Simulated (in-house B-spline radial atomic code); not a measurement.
**Ionising Rf⁺ with different functionals**

Computed with an all-electron radial atomic-structure program (B-spline basis): four-component Dirac-Coulomb Hamiltonian, Fermi nucleus of rms radius 5.95324 fm, spin-restricted, spherical fractional occupations for the functionals, and exact exchange of hybrids averaged over the configuration. The ionisation energy is the difference of two self-consistent energies, [Rn] 5f14 6d1 7s2 → [Rn] 5f14 7s2, without Breit or QED terms; ε is the level of the shell that loses the electron (mean over j). The electron is taken from both j subshells in proportion to 2j + 1, so the result is a j average, not the step between ground levels.

```csv
method,rung,ΔSCF (eV),-ε(6d) (eV)
B3LYP,global hybrid,13.82,10.45
BHandHLYP,global hybrid,13.66,11.75
wB97X,range-separated hybrid,13.59,12.86
HSE06,range-separated hybrid,13.76,10.25
```

Among the functionals, which spreads more, the ΔSCF values or the orbital energies?

The orbital energies: ΔSCF values span about 0.23 eV and the orbital energies 2.61 eV; here energy differences depend much less on the functional than eigenvalues do.

How do they compare with the NIST value?

NIST lists 14.35 eV ± 0.04 (tabulated theory, ground level to ground level). Errors run from -0.76 to -0.53 eV. The correlated functionals all miss on the same side by more than they spread, so the cause is common to them (Breit-QED terms, spin polarisation, the choice among j levels, multiplet and fine-structure energies, or a listed next ion that isn't the cheapest removal here) and closeness doesn't rank the functionals.

Time and hardware: 4 timed runs behind this took 4.4 to 25 s of wall time each, on one thread (processor not recorded).
